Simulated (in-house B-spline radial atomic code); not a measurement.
Configurations of the seaborgium ion Sg⁶⁺, with energies counted from [Rn] 5f14. Computed with an all-electron radial atomic-structure program (B-spline basis): Dirac-Hartree-Fock, average of configuration, Fermi nucleus of rms radius 5.96664 fm. Energies include first-order Breit, QED and recoil terms.

Occupations are held fixed; configurations that lie above the ionisation limit could autoionise.

```
                   configuration  E - E(ref) (eV)  highest orbital  its <r> (bohr)
                   [Rn] 5f13 7d1           68.895            7d5/2           3.501
                   [Rn] 5f13 8p1           75.502            8p3/2            4.64
 [Xe] 4f14 5d10 5f14 6s2 6p5 7f1           92.417            7f7/2           4.852
                   [Rn] 5f13 7g1           92.888            7g7/2           8.641
[Xe] 4f14 5d10 5f14 6s2 6p5 10s1            100.8           10s1/2           8.467
[Xe] 4f14 5d10 5f14 6s2 6p5 10f1           107.73           10f7/2           13.46
  [Xe] 4f14 5d9 5f14 6s2 6p6 7s1           218.26            7s1/2            2.25
  [Xe] 4f14 5d9 5f14 6s2 6p6 8g1           273.57            8g7/2           11.75
 [Xe] 4f13 5d10 5f14 6s2 6p6 7s1           786.41            7s1/2           2.246
 [Xe] 4f13 5d10 5f14 6s2 6p6 8p1           821.11            8p3/2           4.627
```

Question: Order these further configurations by energy, lowest first.
A. [Xe] 4f14 5d9 5f14 6s2 6p6 10g1
B. [Xe] 4f13 5d10 5f14 6s2 6p6 7d1
C. [Xe] 4f13 5d10 5f14 6s2 6p6 7g1
D. [Xe] 4f13 5d10 5f14 6s2 6p6 8d1
E. [Rn] 5f13 9d1

Answer: E (89.791 eV), A (277.45 eV), B (814.46 eV), D (828.11 eV), C (838.59 eV).

Question: How far above the reference does [Xe] 4f14 5d10 5f14 6s2 6p5 7d1 lie?

Answer: 80.03 eV; its least bound orbital is 7d5/2 with <r> = 3.523 bohr.

Question: How far above the reference does [Xe] 4f13 5d10 5f14 6s2 6p6 7p1 lie?

Answer: 799.88 eV; its least bound orbital is 7p3/2 with <r> = 2.803 bohr.

Question: How far above the reference does [Rn] 5f13 6d1 lie?

Answer: 34.848 eV; its least bound orbital is 6d5/2 with <r> = 1.745 bohr.

Cost: 21 timed runs behind this took 1.8 to 2.5 s of wall time each (median 2 s), on one thread (processor not recorded).
